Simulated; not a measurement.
At27+, 58 electrons, occupied as [Kr] 4d10 4f12.

Method: Dirac Kohn-Sham, LDA (Slater exchange, Perdew-Wang correlation), spin-unpolarised, spherical densities, finite nucleus; open shells are shared between the two j in proportion to 2j + 1; Fermi nuclear charge, rms radius 5.5391 fm; computed with a radial shooting solver on a logarithmic mesh with Libxc functionals.

Energy parts (eV):
total: -614417.49
kinetic: 725250.94
electron-nucleus: -1516784.94
Hartree: 187267.05
exchange-correlation: -10150.54

Orbitals (lengths in bohr, moments of r in powers of bohr):
orbital,occ.,eigenvalue (eV),<r^4>,<1/r>,<r^2>
1s1/2,2,-96398.46,2.963e-07,107.1,0.0003258
2s1/2,2,-18106.13,0.00004172,26.66,0.004858
2p1/2,2,-17459.18,0.00002433,26.63,0.003395
2p3/2,4,-14860.18,0.00004096,20.80,0.004569
3s1/2,2,-4995.997,0.001489,9.776,0.03136
3p1/2,2,-4700.326,0.001278,9.695,0.02836
3p3/2,4,-4112.525,0.001869,8.163,0.03457
3d3/2,4,-3626.570,0.001207,8.067,0.02619
3d5/2,6,-3502.592,0.001350,7.735,0.02786
4s1/2,2,-1733.843,0.02992,4.234,0.1448
4p1/2,2,-1603.066,0.03068,4.135,0.1451
4p3/2,4,-1449.906,0.04282,3.612,0.1721
4d3/2,4,-1236.268,0.04493,3.445,0.1719
4d5/2,6,-1206.805,0.04922,3.332,0.1803
4f5/2,5.14286,-928.7683,0.04973,3.082,0.1707
4f7/2,6.85714,-921.2252,0.05173,3.041,0.1745
5s1/2,0,-829.1141,0.3807,2.091,0.5306
5p1/2,0,-774.1195,0.4231,2.021,0.5572
5p3/2,0,-725.5549,0.5423,1.847,0.6321

The highest occupied level is 4f7/2 at -921.23 eV. For comparison, the ionisation energy in NIST's Atomic Spectra Database is 920 eV (theoretical). In exact Kohn-Sham theory the highest level is minus the ionisation energy, but local and semilocal functionals leave it too shallow, through self-interaction and a potential that decays too fast; potentials with the right tail come closer.

Beside tabulated values, note that spin-unpolarised runs miss the spin-polarisation part of the exchange energy of open shells.

Run time: the calculation behind this took 0.07 s of wall time on one thread (processor not recorded).
